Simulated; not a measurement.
Reactions of CH4BFSe, SMILES `B[Se]CF`.

Program: an electronic-structure code. Geometries: PBE0-D4/def2-TZVP. ΔE: electronic, gas phase. CCSD(T)/CBS adds triple-zeta CCSD(T) − MP2 to the extrapolated MP2 energy (def2 sets, frozen cores). This one scheme is used for every species. Functionals use def2-TZVPP. For Ga, Se outer-core shells are correlated without core-valence functions, which leaves a few kJ/mol of doubt a bond. Scalar relativity is left out up to krypton. One conformer a species, not always the lowest. Close contacts that the SMILES don't draw, and that count in the energies: H···Al 1.94 Å in `B[Se][AlH][CH3]`; Al···F 2.01 Å in `FC[Se][AlH2]`.

```tsv
reaction	ωB97M-V (kcal/mol)	CCSD/CBS(def2) (kcal/mol)	MP2/CBS(def2) (kcal/mol)	CCSD(T)/CBS(def2) (kcal/mol)
`B[Se]CF` + CH₃OH → `B[SeH]` + `COCF`	-3.7	-3.0	-1.3	-2.6
`B[Se]CF` + `[CH3][AlH2]` → `B[Se][AlH][CH3]` + fluoromethane	-40.1	-41.4	-43.8	-42.1
`B[Se]CF` + `CBC([SiH3])Cl` → `CB[Se]CF` + `BC([SiH3])Cl`	1.2	1.1	0.9	1.2
`B[Se]CF` + `[CH3][GaH][F]` → `B[Se]C` + `F[CH2][GaH][F]`	5.9	5.9	6.6	6.1
`B[Se]CF` + `O[Si](O)(O)[O][AlH2]` → `FC[Se][AlH2]` + `BO[Si](O)(O)O`	-2.1	-0.3	-0.3	-0.4
`B[Se]CF` + `BCl` → `FCBCl` + `B[SeH]`	-11.1	-10.6	-9.4	-10.1
`B[Se]CF` + `CCCO` → `CCCOCF` + `B[SeH]`	-3.1	-2.2	-0.7	-1.9
`B[Se]CF` + `N=C[SiH2]F` → `B[Se][SiH2]F` + `N=CCF`	-23.4	-24.2	-24.7	-23.6
```

Largest T1 diagnostic: 0.014, for `B[Se][AlH][CH3]`.

Wall times of runs on species here (4 to 15 atoms): PBE0-D4/def2-TZVPP single point (23 runs), 0.55 to 7.5 s each on 2 to 4 threads, plus one NVIDIA H100 GPU for one of the runs; PBE0-D4/def2-TZVP vibrational analysis (17 runs), 3.1 s to 6 min each on 2 to 4 threads. They ran on various AMD EPYC, Arm Neoverse and Intel Xeon processors (where recorded). Some hosts and some GPUs were shared, so the times are rough. The program was a development build.
